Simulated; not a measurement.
Polarisability of neutral bohrium, [Rn] 5f14 6d5 7s2, at imaginary frequency. Calculated with a radial shooting solver on a logarithmic mesh with Libxc functionals: scalar-relativistic Kohn-Sham, exchange-only LDA, spin-unpolarised, spherical densities, finite nucleus; Fermi nuclear charge, rms radius 5.97 fm (estimated from 0.836 A^(1/3) + 0.57 fm). Response by self-consistent Sternheimer equations with the Hartree and adiabatic exchange-only LDA kernel, the relativistic mass of each level held fixed and spin-orbit coupling left out.

w (hartree),alpha1(iw) (bohr^3)
0.00266,58.93
0.0143,58.66
0.0360,57.21
0.0697,53.33
0.118,46.65
0.186,38.07
0.280,28.97
0.413,20.67
0.605,13.94
0.892,8.918
1.35,5.390
2.12,3.018
3.59,1.495
6.94,0.5831
17.5,0.1320

Static values: alpha1 = 58.95 bohr^3 (8.735 angstrom^3; uncoupled 128.7). C6 = 755.8, triple-dipole C9 = 29870 atomic units. One-pole (London) frequency 4 C6 / (3 alpha1^2) = 0.290 hartree, against 0.129 for minus the highest occupied eigenvalue. Recommended static value: 38 bohr^3 (Schwerdtfeger and Nagle, 2023 table).

Beside tabulated values, note that spin-unpolarised runs miss the spin-polarisation part of the exchange energy of open shells.

Cost: the run behind this took 1.4 s of wall time on one thread (processor not recorded).
